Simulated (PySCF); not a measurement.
**Steps of a relaxation of Eu(ox)**

Eu(ox) (singlet in the valence; each metal's 4f electrons, 7 of them, lie in its core potential, out of spins and levels). PySCF 2.14.0, RKS PBE0, Eu lcecp-0-SVP with ECP53, O def2-SVP, C def2-SVP; non-relativistic Hamiltonian with scalar-relativistic core potentials where named; density fitting; no spin-orbit coupling. Origin of the start: template. Columns: position (Å) and force (eV/Å). Energies are counted from the last step; some of the 8 steps are shown. Forces carry noise of the integration grid, about 0.01 to 0.03 eV/Å.

Run from Python with OMP_NUM_THREADS=2. Where DIIS fails, smearing, a level shift and second-order steps follow.
It took 38 s on 2 threads of Arm Neoverse V1, with other jobs on the host, from the converged density of the start.

```xyz
7
step 0  E = 1.797 eV
Eu    0.0000    0.0000   -1.2483     0.00    0.00    4.65
O     1.3300    0.0000    1.0380     0.12    0.00   -3.20
O    -1.3300    0.0000    1.0380    -0.12    0.00   -3.20
C     0.7800    0.0000    2.1880     0.26    0.00    2.94
C    -0.7800    0.0000    2.1880    -0.26    0.00    2.94
O     1.3500    0.0000    3.2880    -0.52    0.00   -2.07
O    -1.3500    0.0000    3.2880     0.52    0.00   -2.07
```

```xyz
7
step 2  E = 0.108 eV
Eu    0.0000    0.0000   -0.8615     0.00    0.00    0.75
O     1.3179    0.0000    0.9275    -0.71    0.00    1.38
O    -1.3179    0.0000    0.9275     0.71    0.00    1.38
C     0.7935    0.0000    2.1887    -0.01    0.00   -2.31
C    -0.7935    0.0000    2.1887     0.01    0.00   -2.31
O     1.4110    0.0000    3.2042     0.39    0.00    0.56
O    -1.4110    0.0000    3.2042    -0.39    0.00    0.56
```

```xyz
7
step 5  E = 0.000 eV
Eu    0.0000    0.0000   -0.8195     0.00    0.00   -0.04
O     1.3070    0.0000    0.9466     0.02    0.00    0.02
O    -1.3070    0.0000    0.9466    -0.02    0.00    0.02
C     0.7913    0.0000    2.1616     0.02    0.00    0.02
C    -0.7913    0.0000    2.1616    -0.02    0.00    0.02
O     1.4091    0.0000    3.1913    -0.04    0.00   -0.03
O    -1.4091    0.0000    3.1913     0.04    0.00   -0.03
```

**Question.** Where does the relaxation end?

**Answer.** It converges at step 7 in C2v:
```xyz
7
step 7  E = 0
Eu    0.0000    0.0000   -0.8208
O     1.3081    0.0000    0.9469
O    -1.3081    0.0000    0.9469
C     0.7911    0.0000    2.1612
C    -0.7911    0.0000    2.1612
O     1.4062    0.0000    3.1921
O    -1.4062    0.0000    3.1921
```

**Question.** How did the contacts change?

**Answer.** 
| contact | start (Å) | end (Å) |
| --- | --- | --- |
| Eu1–O2 (ox) | 2.645 | 2.199 |


An lcecp potential fixes the number of 4f electrons, so in runs with it no electron can move into or out of that shell.
